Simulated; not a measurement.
All-electron atom: Mc in [Rn] 5f14 6d10 7s2 7p3 (a chosen configuration; the ground configuration is not known). Method: scalar-relativistic Kohn-Sham, XLYP, spin-polarised, spherical densities, finite nucleus; open shells are filled with parallel spins first (spin-orbit coupling, left out, can overturn this in heavy ions); Fermi nuclear charge, rms radius 6.1 fm (estimated from 0.836 A^(1/3) + 0.57 fm); computed with a radial shooting solver on a logarithmic mesh with Libxc functionals.

Radial electron density D(r) = 4 pi r^2 rho(r):

r (bohr),D(r) (e/bohr),spin D(r)
0.001349,103.9,-0.000170
0.001583,117.4,-0.000170
0.001858,131.3,-0.000156
0.00218,145.1,-0.000121
0.002579,158.6,-0.0000460
0.003027,170.0,0.0000784
0.003552,178.8,0.000280
0.004168,184.3,0.000592
0.004892,185.8,0.00106
0.00574,183.0,0.00174
0.006736,176.4,0.00269
0.007969,167.0,0.00406
0.009352,158.1,0.00577
0.01097,152.7,0.00788
0.01288,154.3,0.0103
0.01511,165.1,0.0126
0.01774,184.9,0.0144
0.02081,209.8,0.0150
0.02462,233.1,0.0134
0.02889,243.6,0.00927
0.0339,237.6,0.00340
0.03979,218.3,-0.00203
0.04669,198.2,-0.00357
0.05479,192.5,0.00154
0.0643,207.8,0.0123
0.07606,233.7,0.0222
0.08926,243.3,0.0211
0.1047,223.6,0.00876
0.1229,188.0,-0.00157
0.1442,167.5,0.00700
0.1693,176.0,0.0306
0.1986,191.0,0.0394
0.235,176.8,0.0155
0.2758,133.2,-0.00164
0.3236,92.77,0.0304
0.3798,79.10,0.0778
0.4457,82.13,0.0613
0.523,79.20,-0.00339
0.6137,64.34,0.00618
0.726,46.23,0.134
0.852,34.18,0.216
0.9998,26.57,0.127
1.173,20.52,-0.0404
1.377,14.98,-0.0472
1.616,10.29,0.229
1.896,6.744,0.677
2.243,4.204,1.08
2.632,2.650,1.21
3.089,1.656,1.10
3.625,1.003,0.823
4.254,0.5623,0.516
4.992,0.2785,0.269
5.858,0.1177,0.116
6.929,0.03914,0.0390
8.132,0.01105,0.0110
9.543,0.002343,0.00234
11.2,0.0003568,0.000357

D(r) has 5 maxima, at r = 0.00478, 0.0296, 0.0871, 0.203, 0.468 bohr, and minima at 0.0115, 0.0526, 0.148, 0.386 bohr, inside which lie 1.76, 10.40, 30.19, 62.90 electrons.

The calculation behind this took 0.41 s of wall time on one thread (processor not recorded).
